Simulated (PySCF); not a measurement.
H₃BeClOSi, singlet, geometry from GFN2-xTB (such geometries of metal compounds can be far from the true shape); B3LYP/6-31G*, IEF-PCM(water) in PySCF.

This input is right and runs as meant.

Here is a job for PySCF.
```python
from pyscf import gto, scf, dft, solvent

mol = gto.M(
    atom='''
Be    0.308475    0.207975    0.635348
Cl    1.290046    0.610008    2.047230
O    -0.382289   -0.162923   -0.518633
Si   -1.149504   -0.565105   -1.892776
H    -2.550510   -0.762878   -1.525885
H    -0.511987   -1.790026   -2.372964
H    -0.950817    0.565722   -2.797528
''',
    basis='6-31g*',
    charge=0,
    spin=0,
    verbose=4,
)

mf = dft.RKS(mol)
mf.xc = 'b3lyp'
mf = mf.PCM()
mf.with_solvent.method = 'IEF-PCM'
mf.with_solvent.eps = 78.3553
mf.kernel()
```

It converges to -841.64455 Eh.

Edit:
```diff
 mf.with_solvent.method = 'IEF-PCM'
-mf.with_solvent.eps = 78.3553
+mf.with_solvent.eps = 'water'
 mf.kernel()
```

Task: Predict the outcome of the edited job.

Result: Eps was given the solvent's name. The program stops before any SCF cycle: `TypeError: unsupported operand type(s) for -: 'str' and 'float'`.

Edit:
```diff
 mf = mf.PCM()
-mf.with_solvent.method = 'IEF-PCM'
+mf.with_solvent.method = 'IEFPCM-SMD'
 mf.with_solvent.eps = 78.3553
```

Task: What does the program do after this edit?

Result: The model's name is misspelt. The program stops before any SCF cycle: `RuntimeError: Unknown implicit solvent model: IEFPCM-SMD`.

Edit:
```diff
 mf.xc = 'b3lyp'
-mf = mf.PCM()
-mf.with_solvent.method = 'IEF-PCM'
-mf.with_solvent.eps = 78.3553
+mf.PCM()
 mf.kernel()
```

Task: What does the program do after this edit?

Result: mf.PCM() returns a new object, which wasn't kept. The run ends without an error, but with the wrong result: -841.63954 Eh against -841.64455 Eh for the correct input (3.14 kcal/mol).
